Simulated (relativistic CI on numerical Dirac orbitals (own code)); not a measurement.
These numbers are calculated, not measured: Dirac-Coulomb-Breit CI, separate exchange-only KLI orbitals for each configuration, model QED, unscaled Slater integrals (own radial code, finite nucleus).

Configurations in the expansion (outside the closed core [Ar] 3d10): 4s2 4p2, 4s2 4p 4d, 4s 4p3, 4s2 4d2, 4s2 4p 4f, 4p4, 4s 4p2 4d, 4s2 4f2, 4s 4p2 4f, 4p2 4d2, 4s2 4d 4f, 4s 4p 4d2, 4p3 4d, 4p2 4f2, 4s 4p 4d 4f, 4p3 4f, 4s 4p 4f2, 4s2 4d 5s, 4s2 4p 5s, 4p2 4d 4f, 4s2 4f 5s, 4s2 4p 5p, 4s 4p 4d 5s, 4p3 5s, 4s2 4p 5d, 4s 4p2 5s, 4s 4p 4f 5s, 4s2 4p 5f, 4s2 4p 5g, 4p2 4d 5s, 4s 4p2 5p, 4s2 5s2, 4p2 4f 5s, 4s 4p2 5d, 4s2 4p 6s, 4s 4p2 5f. Levels of other configurations are missing.

At this charge energies of transitions that change n are usually good to better than 1 %, and those within a shell (Δn = 0) to a few per cent.

Outline of the computed level scheme of Sg LXXV. Lowest level of each configuration: 4s2 4p2 3P_0 at 0.00 eV; 4s 4p3 3P°_2 at 875.13 eV; 4s2 4p 4d 3F°_2 at 953.86 eV; 4s 4p2 4d 3D_1 at 1148.79 eV; 4s2 4p 4f 3G_3 at 1387.73 eV; 4s 4p2 4f 3F°_2 at 1581.62 eV; 4p4 3P_2 at 1780.13 eV.

Some strong electric-dipole decays among the lowest 45 levels: 4s2 4p 4d 3D°_1 → 4s2 4p2 3P_0 (3.4e+13 s⁻¹); 4s2 4p 4d 3P°_0 → 4s2 4p2 3P_1 (2.4e+13 s⁻¹); 4s2 4p 4d 3P°_1 → 4s2 4p2 3P_1 (2.3e+13 s⁻¹); 4s2 4p 4d 3F°_3 → 4s2 4p2 1D_2 (2.0e+13 s⁻¹); 4s2 4p 4d 3D°_2 → 4s2 4p2 1D_2 (1.9e+13 s⁻¹); 4s 4p3 3S°_1 → 4s2 4p2 1D_2 (1.6e+13 s⁻¹); 4s 4p3 1D°_2 → 4s2 4p2 1D_2 (1.3e+13 s⁻¹); 4p4 1S_0 → 4s 4p3 1P°_1 (1.3e+13 s⁻¹).

LS names give the leading component of a level, which can be under half, so a name can repeat, a term be missing and a line seem to break the LS rules.

The calculation behind this took 2.5 s (wall time) on one thread (processor not recorded).
